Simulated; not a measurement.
Reactions of CH₇FO₃Si₂ (`CO[SiH2][Si](O)(O)F`).

Computed with an electronic-structure code on PBE0-D4/def2-TZVP structures; ΔE is electronic, products minus reactants. CCSD(T)/CBS adds triple-zeta CCSD(T) − MP2 to the extrapolated MP2 energy (def2 sets, frozen cores). This one scheme is used for every species. Functionals use def2-TZVPP. No spin–orbit coupling; open shells (•) take unrestricted orbitals. For Se outer-core shells are correlated without core-valence functions, which leaves a few kJ/mol of doubt a bond. Scalar relativity is left out up to krypton. Each species was taken in one conformer, which may not be the lowest.

```csv
reaction,ωB97M-V (eV),CCSD(T)/CBS(def2) (eV)
`CO[SiH2][Si](O)(O)F` + ethylene → `C=C[SiH2][Si](O)(O)F` + CH₃OH,0.86,0.86
`CO[SiH2][Si](O)(O)F` + silanol → `O[Si](O)(F)O[SiH3]` + `CO[SiH3]`,-1.59,-1.58
`CO[SiH2][Si](O)(O)F` → `O[SiH](O)F` + `CO[SiH]`,1.56,1.66
`CO[SiH2][Si](O)(O)F` + H₂Se → `CO[SiH2][SeH]` + `O[SiH](O)F`,-0.86,-0.88
`CO[SiH2][Si](O)(O)F` → `C[O]`• + `O[Si](O)(F)[SiH2]`•,4.79,4.91
```

Largest T1 diagnostic: 0.019, for `C[O]`•.

Wall-clock times of runs on species here: PBE0-D4/def2-TZVP vibrational analysis (11 runs), 4.5 s to 4.7 min each. They ran on 2 to 4 threads of AMD EPYC 7R13 or Arm Neoverse V1 (where recorded). Some shared hosts; development build.
